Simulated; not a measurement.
Values are calculated unless marked as measured or tabulated.
Correlation energies from several functionals, in hartree. Species: Ba46+ [Ne]; Ra+ [Rn] 7s1; Bi4+ [Xe] 4f14 5d10 6s1; Th4+ [Rn]. Code: a radial shooting solver on a logarithmic mesh with Libxc functionals. Model: non-relativistic Kohn-Sham, exchange-only B88, spin-polarised, spherical densities, point nucleus. Every spin shell is full or empty, so the densities are truly spherical. Functionals are evaluated on that one density, not self-consistently.

\begin{tabular}{lrrrr}
functional & Ba46+ & Ra+ & Bi4+ & Th4+ \\ \hline
PW92 & -1.3388 & -9.1459 & -8.4676 & -9.2441 \\
Wigner & -0.55841 & -4.6783 & -4.2915 & -4.6798 \\
PBE & -0.44585 & -5.4031 & -4.9794 & -5.4530 \\
PBEsol & -0.53567 & -6.0431 & -5.5666 & -6.0962 \\
LYP & -0.49423 & -4.7312 & -4.3754 & -4.7581 \\
PW91 & -0.55384 & -5.7950 & -5.3452 & -5.8527 \\
AM05 & -1.2138 & -8.6302 & -7.9901 & -8.7287 \\
OP (B88) & -0.51629 & -4.6413 & -4.3036 & -4.6805 \\
TPSS & -0.44990 & -5.3989 & -4.9758 & -5.4506 \\
revTPSS & -0.45534 & -5.4437 & -5.0130 & -5.4926 \\
SCAN & -0.43743 & -5.4377 & -4.9923 & -5.4767 \\
B95 & -0.72953 & -6.7347 & -6.2119 & -6.8354 \\
Tao-Mo & -0.41111 & -5.2850 & -4.8716 & -5.3374 \\
\end{tabular}

Cost: 4 timed runs behind this needed 0.2 to 0.7 s of wall time each, on one thread (processor not recorded).
